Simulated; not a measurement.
The numbers below are computed, except where a source is named.
All-electron atom: Db IV in [Rn] 5f14 6d2.

Code: a radial shooting solver on a logarithmic mesh with Libxc functionals. Model: scalar-relativistic Kohn-Sham, r2SCAN, spin-polarised, spherical densities, finite nucleus; open shells are filled with parallel spins first (spin-orbit coupling, left out, can overturn this in heavy ions); meta-GGA in the generalised Kohn-Sham scheme; Fermi nuclear charge, rms radius 5.96 fm (estimated from 0.836 A^(1/3) + 0.57 fm).

Energy parts (eV):
total: -1073527.15
kinetic: 1351310.75
electron-nucleus: -2796204.86
Hartree: 387762.56
exchange-correlation: -16395.61

Orbitals (lengths in bohr, moments of r in powers of bohr):
| orbital | occ. | eigenvalue (eV) | <r^2> | <r> |
|---|---|---|---|---|
| 1s down | 1 | -161822.5 | 0.0001756 | 0.01105 |
| 1s up | 1 | -161822.5 | 0.0001756 | 0.01105 |
| 2s up | 1 | -32000.84 | 0.002574 | 0.04633 |
| 2s down | 1 | -32000.77 | 0.002574 | 0.04633 |
| 2p up | 3 | -25082.97 | 0.002515 | 0.04520 |
| 2p down | 3 | -25082.91 | 0.002515 | 0.04520 |
| 3s down | 1 | -8449.270 | 0.01659 | 0.1202 |
| 3s up | 1 | -8449.266 | 0.01659 | 0.1202 |
| 3p down | 3 | -6578.639 | 0.01900 | 0.1278 |
| 3p up | 3 | -6578.636 | 0.01900 | 0.1278 |
| 3d up | 5 | -5278.477 | 0.01608 | 0.1173 |
| 3d down | 5 | -5278.448 | 0.01608 | 0.1173 |
| 4s up | 1 | -2345.985 | 0.07460 | 0.2571 |
| 4s down | 1 | -2345.951 | 0.07460 | 0.2571 |
| 4p up | 3 | -1737.374 | 0.09102 | 0.2832 |
| 4p down | 3 | -1737.351 | 0.09102 | 0.2832 |
| 4d up | 5 | -1239.453 | 0.09830 | 0.2925 |
| 4d down | 5 | -1239.418 | 0.09830 | 0.2925 |
| 4f up | 7 | -753.3189 | 0.09110 | 0.2806 |
| 4f down | 7 | -753.2849 | 0.09109 | 0.2806 |
| 5s up | 1 | -583.9409 | 0.2990 | 0.5173 |
| 5s down | 1 | -583.8214 | 0.2991 | 0.5173 |
| 5p up | 3 | -387.1592 | 0.3910 | 0.5904 |
| 5p down | 3 | -387.0755 | 0.3911 | 0.5905 |
| 5d up | 5 | -211.8947 | 0.5170 | 0.6751 |
| 5d down | 5 | -211.8408 | 0.5169 | 0.6750 |
| 6s up | 1 | -112.7165 | 1.390 | 1.116 |
| 6s down | 1 | -112.2290 | 1.374 | 1.110 |
| 6p up | 3 | -65.3326 | 2.206 | 1.402 |
| 6p down | 3 | -64.0489 | 2.156 | 1.387 |
| 5f up | 7 | -51.1832 | 0.9600 | 0.8972 |
| 5f down | 7 | -50.9018 | 0.9418 | 0.8902 |
| 6d up | 2 | -27.9329 | 4.747 | 2.041 |
| 6d down | 0 | -25.6645 | 4.717 | 2.030 |

The highest occupied level is 6d up at -27.933 eV. The electron density at the nucleus is 2.136e+07 e/bohr^3 (large components only). The density falls to 0.001 e/bohr^3 at r = 3.57 bohr. Summed over all electrons, <r^2> = 50.05 bohr^2, which gives a Langevin (diamagnetic) susceptibility term of -39.6 x 10^-6 cm^3/mol. Spin moment in Bohr magnetons: 2. The spin density at the nucleus is -79.74 e/bohr^3 (1s 0.11, 2s -4.74, 3s 2.49, 4s 4.31, 5s 1.21, 6s -83.13). For comparison, the ionisation energy in NIST's Atomic Spectra Database is 33 eV (theoretical). In exact Kohn-Sham theory the highest level is minus the ionisation energy, but local and semilocal functionals leave it too shallow, through self-interaction and a potential that decays too fast; potentials with the right tail come closer.

Time and hardware: the run behind this took 0.3 s of wall time on one thread (processor not recorded).
